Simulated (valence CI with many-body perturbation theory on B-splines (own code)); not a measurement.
**Lr⁸⁹⁺: electric-dipole lines**

Computed by configuration interaction combined with many-body perturbation theory (CI+MBPT): four valence electrons over a frozen Dirac-Fock core [Ne], radial functions for each j: 11 s, 11 p, 9 d, 7 f, 5 g, 2 h, 1 i, with the one-electron correlation potential Σ1 (screened to all orders), the two-electron term Σ2, the three-electron term Σ3, Breit, model QED; selected single and double excitations, second order for the rest (own B-spline code, finite nucleus).

The last digits are not significant, and no measured levels were compared; by estimate large intervals hold to a few tenths of a per cent, small ones and those within an open d or f shell to about a per cent.

Lines 51 to 100 of 274 in falling wavelength, among levels below 365.25 Ry, chosen from the strongest by gf and those to the six lowest levels. Wavelengths and rates use the calculated energies. Electric multipoles are in the length gauge, E1 and E2 with the static RPA response of the core. Weak lines are less certain than strong ones. Lines between different terms over intervals too small for the method are left out, as are lines whose strength nearly cancels. The highest levels of a list are the least certain.

Levels are named by their leading jj configuration (3d3/2^4 stands for four electrons in 3d with j = 3/2), which in mixed levels can hold well under half, so a name can repeat and another be missing. Letters in brackets count levels of one name in rising energy.

```tsv
λ vac (Å)	Upper	Lower	A (s⁻¹)	S (a.u.)
37.61	(3s 3p1/2^2 3p3/2) J=1	(3s^2 3p1/2 3p3/2) J=1	3.90e+10	3.07e-03
37.42	(3s 3p1/2 3p3/2 3d5/2) J=4 [c]	(3s^2 3p3/2 3d5/2) J=4	3.96e+10	9.22e-03
37.08	(3s 3p1/2 3p3/2 3d3/2) J=4	(3s 3p1/2 3p3/2^2) J=3	1.59e+10	3.61e-03
37.02	(3s 3p1/2 3p3/2 3d3/2) J=2 [e]	(3s^2 3p3/2 3d3/2) J=3	6.12e+10	7.67e-03
36.99	(3s^2 3p1/2 3d3/2) J=2	(3s^2 3p1/2 3p3/2) J=1	1.51e+07	1.89e-06
36.95	(3s 3p1/2 3d3/2^2) J=3	(3s 3p1/2 3p3/2 3d3/2) J=4	1.01e+11	1.76e-02
36.93	(3p1/2^2 3p3/2 3d3/2) J=2	(3s 3p1/2 3p3/2 3d3/2) J=2 [b]	4.35e+10	5.40e-03
36.84	(3s 3p1/2 3p3/2 3d3/2) J=2 [b]	(3s 3p1/2 3p3/2^2) J=3	1.50e+11	1.85e-02
36.14	(3s 3p1/2^2 3d3/2) J=1	(3s 3p1/2^2 3p3/2) J=2	1.76e+10	1.23e-03
36.14	(3p1/2^2 3p3/2 3d3/2) J=1	(3s 3p1/2 3p3/2 3d3/2) J=2 [b]	1.61e+11	1.13e-02
34.89	(3s 3p1/2^2 3d3/2) J=2	(3s 3p1/2^2 3p3/2) J=2	1.56e+10	1.64e-03
34.13	(3p1/2^2 3p3/2 3d3/2) J=3	(3s 3p1/2 3p3/2 3d3/2) J=4	7.53e+10	1.03e-02
33.99	(3p1/2^2 3p3/2 3d3/2) J=2	(3s 3p1/2 3p3/2 3d3/2) J=3 [a]	6.97e+10	6.75e-03
30.57	(3s^2 3p1/2 3d3/2) J=1	(3s^2 3p1/2 3p3/2) J=2	2.80e+10	1.18e-03
29.66	(3s^2 3p1/2 3d3/2) J=1	(3s^2 3p1/2 3p3/2) J=1	1.97e+09	7.63e-05
19.59	(3s 3p1/2 3p3/2 3d5/2) J=2 [b]	(3s^2 3p3/2 3d3/2) J=2	1.45e+11	2.69e-03
19.31	(3s 3p1/2^2 3d5/2) J=2	(3s^2 3p1/2 3d3/2) J=1	2.62e+11	4.65e-03
19.08	(3s 3p1/2 3p3/2 3d5/2) J=4 [b]	(3s^2 3p3/2 3d3/2) J=3	1.23e+11	3.78e-03
18.60	(3s 3p1/2 3p3/2 3d5/2) J=4 [c]	(3s^2 3p3/2 3d3/2) J=3	6.19e+10	1.77e-03
18.56	(3s 3p1/2 3p3/2 3d5/2) J=3 [d]	(3s^2 3p3/2 3d3/2) J=2	9.51e+10	2.10e-03
18.39	(3s 3p1/2 3p3/2 3d5/2) J=1 [a]	(3s 3p1/2 3p3/2^2) J=1 [b]	2.42e+11	2.23e-03
17.78	(3s 3p1/2 3p3/2 3d5/2) J=1 [b]	(3s 3p1/2 3p3/2^2) J=1 [b]	2.10e+11	1.75e-03
17.66	(3s 3p1/2^2 3d5/2) J=3	(3s^2 3p1/2 3d3/2) J=2	3.65e+10	6.95e-04
17.40	(3s 3p1/2 3p3/2 3d5/2) J=2 [b]	(3s 3p1/2 3p3/2^2) J=2 [b]	5.09e+11	6.61e-03
17.26	(3s 3p1/2 3p3/2 3d5/2) J=1 [c]	(3s 3p1/2 3p3/2^2) J=1 [b]	6.05e+11	4.61e-03
17.22	(3s^2 3d3/2 3d5/2) J=3	(3s^2 3p3/2 3d3/2) J=2	1.70e+12	3.00e-02
17.21	(3s 3p1/2 3p3/2 3d5/2) J=3 [c]	(3s 3p1/2 3p3/2^2) J=2 [b]	3.56e+11	6.27e-03
17.21	(3s^2 3p3/2 3d5/2) J=2	(3s^2 3p3/2^2) J=2	1.21e+12	1.53e-02
17.18	(3s 3p1/2 3p3/2 3d5/2) J=0	(3s 3p1/2 3p3/2^2) J=1 [b]	1.88e+12	4.70e-03
17.16	(3s 3p1/2 3p3/2 3d5/2) J=1 [a]	(3s 3p1/2 3p3/2^2) J=0	5.07e+11	3.79e-03
17.11	(3s 3p1/2^2 3d5/2) J=2	(3s^2 3p1/2 3d3/2) J=2	1.81e+09	2.23e-05
17.08	(3s^2 3p1/2 3d5/2) J=2	(3s^2 3p1/2 3p3/2) J=2	2.36e+11	2.90e-03
17.02	(3s 3p1/2 3p3/2 3d5/2) J=3 [b]	(3s 3p1/2 3p3/2^2) J=3	1.27e+12	2.17e-02
16.99	(3s 3p1/2 3p3/2 3d5/2) J=2 [a]	(3s 3p1/2 3p3/2^2) J=2 [a]	1.18e+12	1.43e-02
16.98	(3s^2 3p1/2 3d5/2) J=3	(3s^2 3p1/2 3p3/2) J=2	1.65e+12	2.80e-02
16.98	(3s 3p1/2^2 3d5/2) J=2	(3s 3p1/2^2 3p3/2) J=1	1.13e+12	1.36e-02
16.91	(3s^2 3d3/2 3d5/2) J=2	(3s^2 3p3/2 3d3/2) J=2	7.24e+11	8.64e-03
16.86	(3s 3p1/2 3p3/2 3d5/2) J=2 [d]	(3s 3p1/2 3p3/2^2) J=1 [b]	2.11e+12	2.49e-02
16.85	(3s 3p1/2 3p3/2 3d5/2) J=4 [b]	(3s 3p1/2 3p3/2^2) J=3	1.05e+12	2.24e-02
16.85	(3s^2 3p3/2 3d5/2) J=1	(3s^2 3p3/2^2) J=0	1.90e+12	1.35e-02
16.83	(3s^2 3d3/2 3d5/2) J=2	(3s^2 3p3/2 3d3/2) J=1	1.32e+12	1.55e-02
16.79	(3s^2 3p1/2 3d5/2) J=2	(3s^2 3p1/2 3p3/2) J=1	1.79e+12	2.09e-02
16.77	(3s 3p1/2^2 3d5/2) J=3	(3s 3p1/2^2 3p3/2) J=2	1.56e+12	2.53e-02
16.76	(3s 3p1/2 3p3/2 3d5/2) J=2 [c]	(3s 3p1/2 3p3/2^2) J=1 [a]	1.80e+12	2.09e-02
16.72	(3s 3p1/2 3p3/2 3d5/2) J=2 [b]	(3s 3p1/2 3p3/2^2) J=3	3.83e+11	4.42e-03
16.69	(3s 3p1/2 3p3/2 3d5/2) J=1 [c]	(3s 3p1/2 3p3/2^2) J=1 [a]	1.21e+12	8.31e-03
16.69	(3s^2 3d3/2 3d5/2) J=3	(3s^2 3p3/2 3d3/2) J=3	2.17e+11	3.49e-03
16.69	(3s^2 3d3/2 3d5/2) J=1	(3s^2 3p3/2 3d3/2) J=1	9.01e+11	6.20e-03
16.68	(3s 3p1/2 3p3/2 3d5/2) J=3 [a]	(3s 3p1/2 3p3/2^2) J=2 [a]	2.41e+12	3.86e-02
16.68	(3s^2 3d3/2 3d5/2) J=1	(3s^2 3p3/2 3d3/2) J=0	9.76e+11	6.70e-03
```

The run behind this took 2.9 min (wall time) on one thread of Arm Neoverse V2. The host was shared with other jobs, which can slow a run.
